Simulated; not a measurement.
Task: Ionisation ladder of actinium, from Ac I to Ac VI. Each ion is in the ground configuration listed by NIST, and IE = E(next ion) - E(this ion). All-electron calculation, scalar-relativistic Kohn-Sham, PBE, spin-polarised, spherical densities, finite nucleus; open shells are filled with parallel spins first (spin-orbit coupling, left out, can overturn this in heavy ions); Fermi nuclear charge, rms radius 5.6697 fm. Program: a radial shooting solver on a logarithmic mesh with Libxc functionals.

species  configuration  IE, Delta-SCF (eV)  <r> HOMO (bohr)
Ac I      [Rn] 6d1 7s2                   ?             3.52
Ac II         [Rn] 7s2              11.752             3.94
Ac III        [Rn] 7s1              17.696             3.69
Ac IV             [Rn]                   ?             1.92
Ac V          [Hg] 6p5                   ?             1.87
Ac VI         [Hg] 6p4              68.779             1.83

Estimate the withheld Delta-SCF values.

Result: Ac I: 5.238 eV (NIST 5.380); Ac IV: 46.600 eV (NIST 45); Ac V: 57.559 eV (NIST 55).

Run times: 7 timed runs behind this took 0.31 to 3.6 s of wall time each (median 0.33 s), on one thread (processor not recorded).
